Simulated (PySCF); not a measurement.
B(H)2(Cl)(NH3) (BClH5N), SMILES ClB.N (of its parts, which are bonded in the computed structure), neutral, multiplicity 1. The structure is a stationary point at B3LYP-D3(BJ)/def2-TZVP.

All values below come from B3LYP-D3(BJ)/def2-TZVP (PySCF 2.14.0).

Harmonic wavenumbers (cm⁻¹): 206, 281, 596, 668, 676, 875, 880, 1087, 1153, 1213, 1354, 1644, 1663, 2511, 2569, 3428, 3529, 3535. Rotational constants (GHz): 26.49, 5.079, 4.524; symmetry number 1.

Task: Work out the zero-point energy and the ideal-gas rigid-rotor harmonic-oscillator thermochemistry at 298.15 K and 1 atm.

Result: ZPE = ½ Σ hcν = ½ × 27868 cm⁻¹ = 39.84 kcal/mol. H − E(el) = 43.21 kcal/mol. Entropy in cal/(mol K): translation 38.45, rotation 23.78, vibration 5.24, total 67.47. G − E(el) = 23.10 kcal/mol. Cp = 16.30 cal/(mol K).
